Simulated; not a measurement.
`N[SiH2]CS[SiH3]` and `B[SiH2]CS[SiH3]` differ in one atom or group.

PBE0-D4/def2-TZVP geometries, multiplicity 1. Each molecule was computed in one conformer, which needn't be the lowest.

| property | `N[SiH2]CS[SiH3]` |
| --- | --- |
| LUMO energy (PBE/def2-TZVPP) / eV | -0.86 |
| size of the dipole moment (PBE/def2-TZVPP) / D | 0.93 |
| HOMO energy (PBE0/def2-TZVPP) / eV | -7.00 |
| HOMO–LUMO gap (B3LYP/def2-TZVPP) / eV | 6.58 |
| LUMO energy (B3LYP/def2-TZVPP) / eV | -0.19 |
| LUMO energy (ωB97M-V/def2-TZVPP) / eV | 1.70 |

Q: What does the change do to each property? (An estimate is asked.)

A: The calculation gave: 
```json
{"property": "LUMO energy (PBE/def2-TZVPP) / eV", "`B[SiH2]CS[SiH3]`": "-3.54", "shift": "-2.68"}
{"property": "size of the dipole moment (PBE/def2-TZVPP) / D", "`B[SiH2]CS[SiH3]`": "1.33", "shift": "0.40"}
{"property": "HOMO energy (PBE0/def2-TZVPP) / eV", "`B[SiH2]CS[SiH3]`": "-6.76", "shift": "0.24"}
{"property": "HOMO–LUMO gap (B3LYP/def2-TZVPP) / eV", "`B[SiH2]CS[SiH3]`": "3.80", "shift": "-2.78"}
{"property": "LUMO energy (B3LYP/def2-TZVPP) / eV", "`B[SiH2]CS[SiH3]`": "-2.73", "shift": "-2.54"}
{"property": "LUMO energy (ωB97M-V/def2-TZVPP) / eV", "`B[SiH2]CS[SiH3]`": "-0.58", "shift": "-2.28"}
```

With PBE0 the HOMO rises by 0.24 eV and the LUMO falls by 2.54 eV, so the gap narrows by about 2.78 eV. PBE moves the HOMO by 0.19 eV and ωB97M-V by 0.30 eV. Dipoles are sizes alone; their direction can turn.

B3LYP here is the variant with VWN-RPA as its local correlation; programs differ in this.

Positive LUMOs are unbound, so they and the gaps depend on the basis.

Wall times of runs on species here (14 atoms): PBE0-D4/def2-TZVPP single point (2 runs), 1.6 to 4.1 s each on 2 to 4 threads, plus one NVIDIA H100 GPU for one of the runs; PBE0-D4/def2-TZVP vibrational analysis, 3.7 min on 4 threads. They ran on AMD EPYC 7R13 or Arm Neoverse V2. The hosts and some GPUs were shared, so the times are rough. The program was a development build.
